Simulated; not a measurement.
Species: P4+. Configuration: [Ne] 3s1.

Calculated with a radial shooting solver on a logarithmic mesh with Libxc functionals: non-relativistic Kohn-Sham, PBE, spin-polarised, spherical densities, point nucleus; open shells are filled with parallel spins first.

Energy parts (eV):
| part | energy |
|---|---|
| total | -9170.431 |
| kinetic | 9160.263 |
| electron-nucleus | -21210.632 |
| Hartree | 3467.060 |
| exchange-correlation | -587.122 |

Orbitals (lengths in bohr, moments of r in powers of bohr; r(90%) holds 90 % of the orbital's charge):
| orbital | occ. | eigenvalue (eV) | r(90%) |
|---|---|---|---|
| 1s up | 1 | -2136.358 | 0.186 |
| 1s down | 1 | -2136.128 | 0.186 |
| 2s up | 1 | -229.2558 | 0.815 |
| 2s down | 1 | -228.8453 | 0.813 |
| 2p up | 3 | -180.8966 | 0.805 |
| 2p down | 3 | -180.4990 | 0.802 |
| 3s up | 1 | -59.4017 | 2.35 |

The highest occupied level is 3s up at -59.402 eV. The spin density at the nucleus is 10.13 e/bohr^3 (1s 0.14, 2s -0.09, 3s 10.08), a Fermi contact field of 531 T. The electron density at the nucleus is 2189 e/bohr^3. Virial ratio -V/T = 2.00111.

Cost: the calculation behind this took 0.13 s on one thread (processor not recorded).
